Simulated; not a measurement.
The gold ion Au3+, 76 electrons, occupied as [Xe] 4f14 5d8. All-electron calculation, scalar-relativistic Kohn-Sham, revPBE, spin-polarised, spherical densities, finite nucleus; open shells are filled with parallel spins first (spin-orbit coupling, left out, can overturn this in heavy ions); Fermi nuclear charge, rms radius 5.4371 fm. Program: a radial shooting solver on a logarithmic mesh with Libxc functionals.

Radial electron density D(r) = 4 pi r^2 rho(r):

r (bohr)   D(r) (e/bohr)   spin D(r)
0.0009681          9.894  -0.0000521
0.001291           15.06  -0.0000787
0.001708           22.27   -0.000115
0.002279           32.55   -0.000167
0.003015           45.72   -0.000230
0.003989           61.84   -0.000306
0.005321           80.10   -0.000388
0.00704            96.53   -0.000460
0.00939            107.6   -0.000519
0.01242            109.0   -0.000567
0.01657            102.1   -0.000566
0.02192            97.06  -0.0000865
0.02924            107.1     0.00299
0.03869            131.9      0.0145
0.0516             148.2      0.0472
0.06828            134.0       0.108
0.09107            115.2       0.174
0.1205             128.8       0.162
0.1594             134.2      0.0421
0.2126             93.32     0.00534
0.2814             76.01       0.241
0.3753             89.61       0.357
0.4965             66.94      0.0486
0.6622             33.28       0.155
0.8762             22.39        1.11
1.169              15.94        1.79
1.546              7.920        1.36
2.062              2.553       0.548
2.729             0.5349       0.116
3.64             0.05508      0.0107
4.816           0.002259    0.000349

D(r) has 4 maxima, at r = 0.0112, 0.0520, 0.145, 0.375 bohr, and minima at 0.0217, 0.0933, 0.266 bohr, inside which lie 1.88, 11.03, 30.01 electrons.

The calculation behind this took 0.28 s (wall time) on one thread of Arm Neoverse V2. The host was shared, so the time is rough.
